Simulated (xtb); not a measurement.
Someone meant to run GFN2-xTB (xtb 6.7.1) on H3O, charge +1, singlet, at a GFN2-xTB geometry, atoms displaced at random by about 0.06 Å a coordinate.

xtb was given this input:
```
$ xtb mol.xyz --gfn 2 --chrg 1 --uhf 0 --opt --alpb dmsso --json

# file mol.xyz
4

O     -0.01183057     0.02985624     0.13547924
H     -0.62830215    -0.67839868    -0.18365478
H     -0.22603414     0.80305716    -0.21958009
H      0.97781381    -0.11718456    -0.24037132
```

Output, abridged:

```
   ID    Z sym.   atoms
    1    8 O      1
    2    1 H      2-4

           -------------------------------------------------
          |                Calculation Setup                |
           -------------------------------------------------

########################################################################
[ERROR] Program stopped due to fatal error
-2- Could not setup defaults
-1- solv_model_loadInternalParam: solvent: 'dmsso' is not parametrized
########################################################################
```

Question: What went wrong, and how is it mended?

Answer: The solvent name is misspelt. The program stops before any SCF cycle: `-1- solv_model_loadInternalParam: solvent: 'dmsso' is not parametrized`. Mend: a solvent from the ALPB list, or none as in the mended run.
```diff
-$ xtb mol.xyz --gfn 2 --chrg 1 --uhf 0 --opt --alpb dmsso --json
+$ xtb mol.xyz --gfn 2 --chrg 1 --uhf 0 --opt --json
```
The mended run converges to -5.08819 Eh.
